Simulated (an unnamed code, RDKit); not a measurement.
Molecule: 2,3,3,3-tetrafluoropropene, C$_{3}$H$_{2}$F$_{4}$ (charge 0, singlet). SMILES: C=C(F)C(F)(F)F

Atoms: C1, C2, F3, C4, F5, F6, F7, H8, H9. Bonds: C1-C2, C1-H8, C1-H9, C2-F3, C2-C4, C4-F5, C4-F6, C4-F7.

Optimised bond lengths (Å) and angles (degrees) at several levels: MMFF94 with RDKit; UFF with RDKit; B3LYP-D3(BJ)/def2-TZVP with the unnamed code. In the MMFF94 and B3LYP-D3(BJ) structures C4-F5 eclipses the C=C bond; UFF ended in a different rotamer of the CF$_{3}$ group, with C4-F7 eclipsing C2-F3. F6 lies out of the plane of the double bond in all three.

| coordinate | MMFF94 | UFF | B3LYP-D3(BJ)/def2-TZVP |
|---|---|---|---|
| C1-C2 | 1.341 | 1.336 | 1.316 |
| C1-H8 | 1.085 | 1.086 | 1.078 |
| C1-H9 | 1.085 | 1.085 | 1.080 |
| C2-F3 | 1.356 | 1.360 | 1.341 |
| C2-C4 | 1.501 | 1.502 | 1.507 |
| C4-F6 | 1.358 | 1.383 | 1.345 |
| C2-C1-H8 | 121.6 | 121.0 | 120.1 |
| C2-C1-H9 | 120.2 | 120.2 | 120.5 |
